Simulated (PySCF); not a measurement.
Trends in electronic spectra. Method used: PySCF 2.14.0, density-fitted response routines, TDDFT CAM-B3LYP/def2-SVPD, vertical, gas phase, core orbitals frozen in the response, def2 core potentials past Kr. Geometries: PBE0-D3(BJ)/def2-SVP; one conformer of each isolated species. Triplets are in the Tamm–Dancoff approximation. Atoms past krypton carry core potentials; spin–orbit coupling is left out. Ions are computed without counter-ions or solvent.

Question: Rank by computed LUMO energy, lowest first.
A. `[H][Al]([CH3])[CH3]`
B. `N#[C][Hg][C]#N`
C. `C#Cc1c[c+]1C`
D. `O=CC#CC(=O)[O-]`
E. `F[P](F)(F)->[Ag][Br]`
F. `c1cc(c(c[nH+]1)Cl)CC`
G. `C#CC[c+]1cc1`
H. `CP(C)(C)=[Se]`

Answer: C (-6.37 eV), G (-5.94 eV), F (-5.67 eV), B (-1.38 eV), E (-1.21 eV), A (0.03 eV), H (0.83 eV), D (2.80 eV).

```csv
SMILES,LUMO (eV),HOMO (eV),α (au),S1 (eV),gap (eV),S1 mainly
C#Cc1c[c+]1C,-6.37,-14.68,62.5,3.99,8.31,H→L (98%)
C#CC[c+]1cc1,-5.94,-13.68,56.5,4.68,7.74,H→L+1 (97%)
CCc1cc[nH+]cc1Cl,-5.67,-13.53,96.2,4.98,7.86,H→L (89%)
N#[C][Hg][C]#N,-1.38,-11.54,55.7,6.44,10.16,H-1/H→L/L+1 (≥85%)
F[P](F)(F)->[Ag][Br],-1.21,-8.60,76.9,4.79,7.39,H-1/H→L (≥62%)
[H][Al]([CH3])[CH3],0.03,-9.18,54.1,5.53,9.22,H→L (98%)
CP(C)(C)=[Se],0.83,-7.12,94.3,5.13,7.95,H-1/H→L+1 (≥84%)
O=CC#CC(=O)[O-],2.80,-4.19,71.6,4.16,6.99,H-4→L (85%)
```

H and L stand for HOMO and LUMO. A slash joins orbitals within 0.01 eV of each other, whose weights are summed (≥ marks a lower bound).

- `C#Cc1c[c+]1C`: Löwdin shares by element: HOMO carbon 90% or more; LUMO carbon 84% or more (atoms not listed hold the other 17%).
- `C#CC[c+]1cc1`: Löwdin shares by element: HOMO carbon 91% or more; LUMO carbon 89% or more, hydrogen 5% or more.
- `CCc1cc[nH+]cc1Cl`: Löwdin shares by element: HOMO chlorine 40%, carbon 40% or more (atoms not listed hold the other 20%); LUMO carbon 53% or more, nitrogen 19% (atoms not listed hold the other 28%).
- `N#[C][Hg][C]#N`: for S1 the Löwdin share of mercury is at most 6% in HOMO-1 and 57% in LUMO+1 (ligand-to-metal charge transfer by this measure).
- `F[P](F)(F)->[Ag][Br]`: for S1 the Löwdin share of silver is 8% in HOMO and 35% in LUMO.
- `[H][Al]([CH3])[CH3]`: Löwdin shares by element: HOMO carbon 58%, aluminium 20%, hydrogen 4% or more (atoms not listed hold the other 17%); LUMO aluminium 60%, carbon 20%, hydrogen 12% or more.
- `CP(C)(C)=[Se]`: Löwdin shares by element: HOMO (one of a set within 0.03 eV) selenium 78%, phosphorus 13%; LUMO carbon 38%, selenium 12% (atoms not listed hold the other 50%).
- `O=CC#CC(=O)[O-]`: Löwdin shares by element: HOMO oxygen 76% or more, carbon 14% or more; LUMO carbon 63% or more, oxygen 27% or more.

Run times: 8 timed runs behind this (TDDFT CAM-B3LYP/def2-SVPD; inputs of 5 to 18 atoms) took 8.1 s to 3.8 min of wall time each (median 52 s), on one thread of AMD EPYC 9R45 or Intel Xeon 6975P-C (where recorded). Some hosts were shared, so the times are rough.
